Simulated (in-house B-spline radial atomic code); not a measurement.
Response and correlation along the 72-electron series, closed shell [Xe] 4f14 (5d3/2)4; the second-order energy is extrapolated in partial waves. Computed with a B-spline radial code for spherical atoms: relativistic RPA and second-order many-body perturbation theory on Dirac-Hartree-Fock.

Closed in jj coupling only.

For ions that NIST doesn't list, the configuration is carried over from the isoelectronic series.

| ion | Z | dipole polarisability (bohr³) | quadrupole polarisability (bohr⁵) | ratio of RPA to uncoupled dipole | second order correlation energy (Eh) | C6 of two such ions (Eh bohr⁶) |
| --- | --- | --- | --- | --- | --- | --- |
| Lr31+ | 103 | 0.15271 | 0.062314 | 0.83706 | -5.3906 | 0.16475 |
| Rf32+ | 104 | 0.14274 | 0.055209 | 0.83758 | -5.4054 | 0.14862 |
| Db33+ | 105 | 0.13362 | 0.049041 | 0.83811 | -5.4206 | 0.13438 |
| Sg34+ | 106 | ? | ? | ? | ? | ? |
| Bh35+ | 107 | 0.11756 | 0.038977 | 0.83922 | -5.4519 | 0.11057 |
| Hs36+ | 108 | ? | ? | ? | ? | ? |
| Mt37+ | 109 | 0.10395 | 0.031256 | 0.84037 | -5.485 | 0.091701 |
| Ds38+ | 110 | 0.097915 | 0.028078 | 0.84095 | -5.5022 | 0.083745 |
| Rg39+ | 111 | 0.092334 | 0.025272 | 0.84153 | -5.52 | 0.076618 |
| Cn40+ | 112 | 0.087163 | 0.02279 | 0.84212 | -5.5383 | 0.070217 |
| Fl42+ | 114 | ? | ? | ? | ? | ? |
| Mc43+ | 115 | 0.073762 | 0.016893 | 0.84384 | -5.5969 | 0.054581 |
| Lv44+ | 116 | 0.069901 | 0.01534 | 0.8444 | -5.618 | 0.050341 |
| Ts45+ | 117 | 0.066302 | 0.013952 | 0.84495 | -5.6398 | 0.046501 |
| Og46+ | 118 | 0.062943 | 0.012709 | 0.84549 | -5.6627 | 0.043016 |

Question: Fill in the row of Sg34+.

Answer: dipole polarisability (bohr³): 0.12525; quadrupole polarisability (bohr⁵): 0.043669; ratio of RPA to uncoupled dipole: 0.83866; second order correlation energy (Eh): -5.436; C6 of two such ions (Eh bohr⁶): 0.12177.

Question: Fill in the row of Hs36+.

Answer: dipole polarisability (bohr³): 0.11048; quadrupole polarisability (bohr⁵): 0.034867; ratio of RPA to uncoupled dipole: 0.83979; second order correlation energy (Eh): -5.4683; C6 of two such ions (Eh bohr⁶): 0.1006.

Question: Fill in the row of Fl42+.

Answer: dipole polarisability (bohr³): 0.077908; quadrupole polarisability (bohr⁵): 0.018634; ratio of RPA to uncoupled dipole: 0.84327; second order correlation energy (Eh): -5.5767; C6 of two such ions (Eh bohr⁶): 0.059267.

Question: How fast does the dipole polarisability fall along the series?

Answer: From 0.1527 to 0.06294 bohr³; a fit of its logarithm against log Z from Z = 103 to 118 has slope -6.51.

Timing: 14 timed runs behind this took 11 to 30 s of wall time each (median 24 s), on one thread (processor not recorded).
